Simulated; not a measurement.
Pu4+, configuration [Rn] 5f4. Method: scalar-relativistic Kohn-Sham, RPBE, spin-polarised, spherical densities, finite nucleus; open shells are filled with parallel spins first (spin-orbit coupling, left out, can overturn this in heavy ions); Fermi nuclear charge, rms radius 5.8948 fm; computed with a radial shooting solver on a logarithmic mesh with Libxc functionals.

Radial electron density D(r) = 4 pi r^2 rho(r):

r (bohr)  D(r) (e/bohr)   spin D(r)
0.001491          40.29  -0.0000464
0.001988          55.74  -0.0000629
0.002673          75.22  -0.0000825
0.003565          96.42   -0.000102
0.004793          117.4   -0.000120
0.006393          132.2   -0.000135
0.008595          136.6   -0.000158
0.01146           129.8   -0.000224
0.01529           120.6   -0.000413
0.02056           125.6   -0.000858
0.02742           153.2    -0.00166
0.03686           183.0    -0.00285
0.04916           177.7    -0.00305
0.0661            149.8     0.00764
0.08816           158.7      0.0672
0.1185            179.3       0.266
0.1581            138.6       0.637
0.2125            112.0       0.953
0.2835            130.7       0.708
0.3811            91.02      0.0544
0.5083            48.05       0.370
0.6834            40.35        2.30
0.9115            26.36        3.82
1.226             14.79        3.29
1.635             8.803        1.65
2.198             3.021       0.437
2.931            0.4714      0.0609
3.941           0.02444     0.00400
5.256         0.0003538    0.000100

D(r) has 4 maxima, at r = 0.00819, 0.0409, 0.115, 0.281 bohr, and minima at 0.0167, 0.0722, 0.203 bohr, inside which lie 1.83, 10.77, 30.19 electrons.

The calculation behind this took 0.36 s on one thread (processor not recorded).
